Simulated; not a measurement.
## Molecular dynamics of Sr$_{24}$H$_{3}$C

Input:

```yaml
accuracy: low
crystal:
  lattice:
    - [8.598418, 0.0, 0.0]
    - [0.0, 12.897628, 0.0]
    - [0.0, 0.0, 24.12]
  atoms:
    - { symbol: Sr, position: [0.25, 0.1666667, 0.0414594] }
    - { symbol: Sr, position: [0.75, 0.1666667, 0.0414594] }
    - { symbol: Sr, position: [0.25, 0.5, 0.0414594] }
    - { symbol: Sr, position: [0.75, 0.5, 0.0414594] }
    - { symbol: Sr, position: [0.25, 0.8333333, 0.0414594] }
    - { symbol: Sr, position: [0.75, 0.8333333, 0.0414594] }
    - { symbol: Sr, position: [0.0, 0.0, 0.1674959] }
    - { symbol: Sr, position: [0.5, 0.0, 0.1674959] }
    - { symbol: Sr, position: [0.0, 0.3333333, 0.1674959] }
    - { symbol: Sr, position: [0.5, 0.3333333, 0.1674959] }
    - { symbol: Sr, position: [0.0, 0.6666667, 0.1674959] }
    - { symbol: Sr, position: [0.5, 0.6666667, 0.1674959] }
    - { symbol: Sr, position: [0.25, 0.1666667, 0.2935323] }
    - { symbol: Sr, position: [0.75, 0.1666667, 0.2935323] }
    - { symbol: Sr, position: [0.25, 0.5, 0.2935323] }
    - { symbol: Sr, position: [0.75, 0.5, 0.2935323] }
    - { symbol: Sr, position: [0.25, 0.8333333, 0.2935323] }
    - { symbol: Sr, position: [0.75, 0.8333333, 0.2935323] }
    - { symbol: Sr, position: [0.0, 0.0, 0.4195688] }
    - { symbol: Sr, position: [0.5, 0.0, 0.4195688] }
    - { symbol: Sr, position: [0.0, 0.3333333, 0.4195688] }
    - { symbol: Sr, position: [0.5, 0.3333333, 0.4195688] }
    - { symbol: Sr, position: [0.0, 0.6666667, 0.4195688] }
    - { symbol: Sr, position: [0.5, 0.6666667, 0.4195688] }
    - { symbol: C, position: [-0.0012733, 0.1598644, 0.590624] }
    - { symbol: H, position: [0.1166594, 0.1738706, 0.6055494] }
    - { symbol: H, position: [-0.0789659, 0.2207285, 0.6055494] }
    - { symbol: H, position: [-0.0426583, 0.0848579, 0.6055494] }
basis:
  ecutwfc: 420.0
kpoints:
  mp_grid: { grid: [2, 1, 1] }
hamiltonian:
  xc: pbe
  dispersion: d3bj
scf:
  occupations: { method: fermi_dirac, width: 0.15 }
  lower_state_search: "off"
md:
  timestep: 0.5
  n_steps: 380
  ensemble: nve
  initial_velocities: zero
  seed: 633891
  initial_site_velocities:
    - { site: 24, velocity: [0.003875, 0.0, -0.010646] }
    - { site: 25, velocity: [0.003875, 0.0, -0.010646] }
    - { site: 26, velocity: [0.003875, 0.0, -0.010646] }
    - { site: 27, velocity: [0.003875, 0.0, -0.010646] }
  constraints: [{ sites: [0, 1, 2, 3, 4, 5] }]
```

Command:

```bash
$ dft run input.yaml --threads 4 --pin off --max-ram 10240MiB --backend cpu --events-out ev --progress --plain --runs-dir out
```

It starts from an unrelaxed structure (largest force component 0.29 eV/Å).

Output, in part (step lines):

```
md step     0: t =     0.00 fs  T =    35.2 K  F+E_penalty+E_count = -85358.56063366 eV  E_kin = 0.100004 eV  conserved = -85358.46062952 eV  (18 SCF iters)
md step     1: t =     0.50 fs  T =    36.3 K  F+E_penalty+E_count = -85358.56395777 eV  E_kin = 0.103324 eV  conserved = -85358.46063380 eV  (6 SCF iters)
md step     2: t =     1.00 fs  T =    37.8 K  F+E_penalty+E_count = -85358.56820785 eV  E_kin = 0.107563 eV  conserved = -85358.46064451 eV  (7 SCF iters)
md step     3: t =     1.50 fs  T =    39.6 K  F+E_penalty+E_count = -85358.57321039 eV  E_kin = 0.112551 eV  conserved = -85358.46065927 eV  (7 SCF iters)
md step     4: t =     2.00 fs  T =    41.5 K  F+E_penalty+E_count = -85358.57873239 eV  E_kin = 0.118058 eV  conserved = -85358.46067399 eV  (7 SCF iters)
md step     5: t =     2.50 fs  T =    43.6 K  F+E_penalty+E_count = -85358.58454113 eV  E_kin = 0.123856 eV  conserved = -85358.46068528 eV  (3 SCF iters)
md step     6: t =     3.00 fs  T =    45.6 K  F+E_penalty+E_count = -85358.59045856 eV  E_kin = 0.129768 eV  conserved = -85358.46069105 eV  (2 SCF iters)
md step     7: t =     3.50 fs  T =    47.7 K  F+E_penalty+E_count = -85358.59639468 eV  E_kin = 0.135704 eV  conserved = -85358.46069113 eV  (2 SCF iters)
[... lines left out ...]
```

The steps, from the saved trajectory:

```
time (fs)  T (K)  potential energy less start (eV)  conserved less start (meV/atom)
        0     35                             0.000                             0.00
        6     59                            -0.067                             0.00
       12     81                            -0.129                             0.00
       18     90                            -0.156                             0.00
       24    102                            -0.191                             0.00
       30    125                            -0.256                             0.00
       36    163                            -0.365                             0.00
       42    220                            -0.525                             0.00
       48    268                            -0.663                             0.00
       54    308                            -0.776                             0.00
       60    408                            -1.060                             0.00
       66    491                            -1.295                             0.00
       72    562                            -1.497                             0.00
       78    666                            -1.794                            -0.01
       84    666                            -1.795                            -0.01
       90    573                            -1.531                            -0.01
       96    399                            -1.035                            -0.01
      102    239                            -0.579                            -0.01
      108    172                            -0.389                             0.00
      114    257                            -0.631                            -0.01
      120    365                            -0.939                             0.00
      126    528                            -1.402                            -0.01
      132    602                            -1.613                            -0.01
      138    614                            -1.645                            -0.01
      144    572                            -1.527                             0.00
      150    532                            -1.414                            -0.01
      156    462                            -1.214                             0.00
      162    432                            -1.128                            -0.01
      168    391                            -1.011                            -0.01
      174    340                            -0.868                            -0.01
      180    310                            -0.783                            -0.01
      186    283                            -0.704                            -0.01
```

All steps were run. The conserved energy stayed within 0.018 meV per atom of its start (net change -0.0028 meV per atom), so the integration is sound. A run of 0.19 ps of so small a system gives no equilibrium averages. Limits of this set-up: coarse k mesh, slab without dipole correction, odd electron count without spin, a typed lattice constant that wasn't relaxed here, low accuracy level.

Mean squared displacements from the first frame to the last: Sr 0.01 Å², C 6.03 Å², H 7.71 Å².

Last frame:

```xyz
28
Lattice="8.5984 0.0000 0.0000 0.0000 12.8976 0.0000 0.0000 0.0000 24.1200" Properties=species:S:1:pos:R:3
Sr 2.150 2.150 1.000
Sr 6.449 2.150 1.000
Sr 2.150 6.449 1.000
Sr 6.449 6.449 1.000
Sr 2.150 10.748 1.000
Sr 6.449 10.748 1.000
Sr -0.001 -0.003 3.990
Sr 4.300 -0.006 4.002
Sr -0.001 4.303 3.990
Sr 4.300 4.306 4.002
Sr 0.001 8.599 4.011
Sr 4.299 8.598 4.005
Sr 2.162 2.151 7.030
Sr 6.434 2.149 7.055
Sr 2.138 6.430 7.106
Sr 6.455 6.436 7.095
Sr 2.140 10.764 7.103
Sr 6.455 10.762 7.097
Sr -0.050 -0.095 10.067
Sr 4.292 -0.040 9.965
Sr -0.116 4.496 9.967
Sr 4.298 4.344 9.956
Sr 0.003 8.593 10.005
Sr 4.301 8.600 9.973
C 1.790 1.389 12.716
H 1.926 1.357 13.811
H 2.452 2.201 12.339
H 0.695 1.647 12.586
```

Time of the run: 43 min on 4 threads of Intel(R) Xeon(R) Platinum 8488C (Sapphire Rapids) (shared host), peak memory 4.5 GiB.
